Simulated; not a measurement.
Ge₂C₅ (the lowest singlet isomer of a short search), 7 atoms. Hardware: 4 threads of Arm Neoverse V1 on a shared host.

The 6-31G sets use Cartesian d functions. Correlated methods freeze 23 core orbitals; core or outer-core shells of Ge are correlated, in sets that lack core-valence functions.

(1) How many basis functions does each of these runs have, and roughly what does it cost? PBE0-D4/def2-TZVPD, charge -1 doublet at the geometry of the charge 0 singlet, energy; PBE-D4/def2-SVP, charge 0 singlet, energy, from earlier orbitals; PBE-D4/def2-TZVPD, charge 0 singlet, energy, from earlier orbitals; r2SCAN-D4/def2-SVP, charge 0 singlet, relaxation, 7 steps; PBE-D4/def2-TZVP, charge 0 singlet, energy, from earlier orbitals; PBE0-D4/def2-SVP, charge 0 singlet, energy, from earlier orbitals; PBE0-D4/def2-TZVPD, charge 0 singlet, energy, from earlier orbitals; RPA@PBE/def2-TZVP, charge 0 singlet, energy, from earlier orbitals; B3LYP-D4/6-31G, charge 0 singlet, energy; r2SCAN-D4/def2-TZVP, charge 0 triplet at the geometry of the charge 0 singlet, energy, from earlier orbitals; HF/STO-3G, charge 0 singlet, energy; ωB97M-V/def2-TZVPD, charge 0 singlet, energy, from earlier orbitals.

## Answers

(1) Other jobs shared the machine, so times can vary by a factor of up to 3. A dash marks memory too small to be measured apart from the calling script's.

```tsv
run	functions	fitting or Cholesky vectors	wall time	peak host memory (GiB)
HF/STO-3G, charge 0 singlet, energy	61	705	0.4 s	–
PBE-D4/def2-SVP, charge 0 singlet, energy, from earlier orbitals	134	1492	1.6 s	–
B3LYP-D4/6-31G, charge 0 singlet, energy	103	1135	1.8 s	–
PBE0-D4/def2-SVP, charge 0 singlet, energy, from earlier orbitals	134	1360	2.5 s	–
PBE-D4/def2-TZVP, charge 0 singlet, energy, from earlier orbitals	251	1616	3.4 s	–
PBE-D4/def2-TZVPD, charge 0 singlet, energy, from earlier orbitals	293	1616	6 s	–
RPA@PBE/def2-TZVP, charge 0 singlet, energy, from earlier orbitals	251	1639	8.5 s	0.71
PBE0-D4/def2-TZVPD, charge 0 singlet, energy, from earlier orbitals	293	1722	9.5 s	1.2
r2SCAN-D4/def2-SVP, charge 0 singlet, relaxation, 7 steps	134	1492	17 s	–
ωB97M-V/def2-TZVPD, charge 0 singlet, energy, from earlier orbitals	293	1698	31 s	1.3
PBE0-D4/def2-TZVPD, charge -1 doublet at the geometry of the charge 0 singlet, energy	293	1722	37 s	1.4
r2SCAN-D4/def2-TZVP, charge 0 triplet at the geometry of the charge 0 singlet, energy, from earlier orbitals	251	1616	70 s	0.97
```
